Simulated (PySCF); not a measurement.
## Unknown compound

An unknown has the formula C$_{9}$H$_{11}$P. Its calculated NMR data are:

1H NMR (400 MHz, computed): δ 7.09 (m, 1H), 6.95 (m, 1H), 6.61 (m, 1H), 6.07 (m, 1H), 5.80 (m, 1H), 5.64 (m, 1H), 5.51 (m, 1H), 5.04 (m, 1H), 2.33 (m, 3H).

13C{1H} NMR (computed): δ 161.1 (C), 154.5 (C), 151.9 (C), 143.9 (CH), 138.5 (CH), 129.6 (CH), 126.3 (CH2), 122.6 (CH2), 17.2 (CH3).

- structure optimised with GFN2-xTB
- GIAO PBE0/pcSseg-1 shieldings
- run in PySCF 2.14.0 with density-fitted response routines
- single conformer, non-relativistic, no solvent, equivalent nuclei averaged

Shifts are taken against calculated references (same method and geometry level): 1H, 13C vs TMS.

Q: Which of these isomers gave the spectra?
A. C=Cc1c[pH]c(C)c1C=C
B. Cc1cpcc(C2CC2)c1
C. Cc1cc(C2CC2)ccp1

A: A. 

1. 9 carbon signals for 9 carbons: no two carbons are equivalent.
2. Carbon types of the structure: 3 × C, 3 × CH, 2 × CH2, 1 × CH3, leaving 1 H on heteroatoms.
3. δC 161.1, 154.5, 151.9: unsaturated ring carbon.
4. δC 143.9, 138.5: alkene CH; as expected for a trigonal carbon in a double bond.
5. δC 129.6: unsaturated ring CH.
6. δC 126.3, 122.6: terminal =CH2 carbon; the olefinic region.
7. δC 17.2: methyl carbon on an unsaturated ring; saturated and bonded to C and H only.

The others: Cc1cc(C2CC2)ccp1 would give 8 carbon signals, not 9; Cc1cpcc(C2CC2)c1 would give 8 carbon signals, not 9.

Splittings by 31P in the carbon and heteronuclear signals aren't shown, as no couplings were computed. Shifts are as computed. Against solution values, carbons near 30 ppm lie about +3 ppm off and those near 130 ppm about +5 ppm. Of 1211 compounds with measured shifts, 218 miss one by over three times the rms of a fit or turn the order of signals round; such compounds aren't used in these exercises. Multiplicities follow the n + 1 count of equivalent neighbours, as no J values were calculated; m marks all less simple cases, F and P coupling included.

Timing: 3 timed runs behind this (PBE0/pcSseg-1 NMR shielding; inputs of 21 atoms) needed 48 s to 2.9 min of wall time each, on one thread of Arm Neoverse N1 (where recorded). Some hosts were shared with other jobs.
